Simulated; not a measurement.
Isolated molecules relaxed with PBE0-D4/def2-TZVP; ΔE leaves out vibrations. CBS: MP2 limit from def2 TZ/QZ plus the TZ coupled-cluster correction, frozen cores. For Ge outer-core shells are correlated without core-valence functions, which leaves a few kJ/mol of doubt a bond. Scalar relativity is left out up to krypton. Each species was taken in one conformer, which may not be the lowest.

`F[SiH](F)[S][GeH3]` + `CCN` → `C[SiH](F)F` + `NC[S][GeH3]`  (formal exchange of groups at the Si–S bond)

`F[SiH](F)[S][GeH3]`:

Z-matrix (Å, degrees):
```
Si
F 1 1.589
S 1 2.092 2 111.0
F 1 1.587 2 105.0 3 121.2
H 1 1.471 2 109.6 3 -122.3
Ge 3 2.247 1 98.6 2 47.5
H 6 1.532 3 104.4 1 154.8
H 6 1.532 3 108.8 1 -86.3
H 6 1.532 3 109.1 1 35.4
```

`CCN`:

Z-matrix (Å, degrees):
```
C
C 1 1.521
H 1 1.094 2 110.9
H 1 1.094 2 111.5 3 120.1
H 1 1.094 2 110.9 3 -119.7
N 2 1.454 1 115.8 3 59.8
H 2 1.095 1 109.6 3 -178.0
H 2 1.095 1 109.6 3 -62.3
H 6 1.013 2 110.3 1 -58.7
H 6 1.013 2 110.3 1 58.7
```

`C[SiH](F)F`:

```xyz
8

C     0.214    0.026    0.965
Si   -0.142   -0.047   -0.839
F    -0.291    1.426   -1.420
F    -1.532   -0.781   -1.085
H    -0.582    0.552    1.495
H     1.155    0.549    1.149
H     0.297   -0.981    1.380
H     0.881   -0.744   -1.646
```

`NC[S][GeH3]`:

Z-matrix (Å, degrees):
```
C
S 1 1.817
N 1 1.443 2 111.0
H 1 1.092 2 109.0 3 -119.6
H 1 1.098 2 104.6 3 125.2
Ge 2 2.225 1 97.4 3 48.7
H 3 1.013 1 111.3 2 -173.5
H 3 1.013 1 110.9 2 65.4
H 6 1.539 2 104.6 1 161.0
H 6 1.536 2 108.8 1 43.0
H 6 1.534 2 112.7 1 -80.4
```

```
             species  CCSD(T)/CBS(def2) energy (Eh)
`F[SiH](F)[S][GeH3]`                    -2965.14032
               `CCN`                     -135.01652
        `C[SiH](F)F`                     -529.27654
       `NC[S][GeH3]`                    -2570.85731
```

Problem. Work out ΔE.

Solution. ΔE = (-529.27654) + (-2570.85731) − (-2965.14032) − (-135.01652) = 0.02299 Eh = +60.4 kJ/mol.

Largest T1 diagnostic among the species: 0.012.

In def2-TZVPP, CCSD(T) changes the Hartree–Fock value by −6.4 kJ/mol (the triples alone add −1.0 kJ/mol) and MP2 changes it by −5.8 kJ/mol.

Wall times of runs on species here (8 to 11 atoms): PBE0-D4/def2-TZVPP single point (4 runs), 1.2 to 3.9 s each on 2 to 4 threads; PBE0-D4/def2-TZVP relaxation (4 runs), 7.5 to 47 s each on 2 to 4 threads; CCSD(T)/def2-TZVPP single point (4 runs), 13 s to 2.1 min each on 2 to 4 threads, plus one NVIDIA H100 GPU for one of the runs; PBE0-D4/def2-TZVP vibrational analysis (3 runs), 47 s to 2.1 min each on 2 to 4 threads. They ran on various AMD EPYC and Intel Xeon processors (where recorded). Some hosts and some GPUs were shared, so the times are rough. The program was a development build.
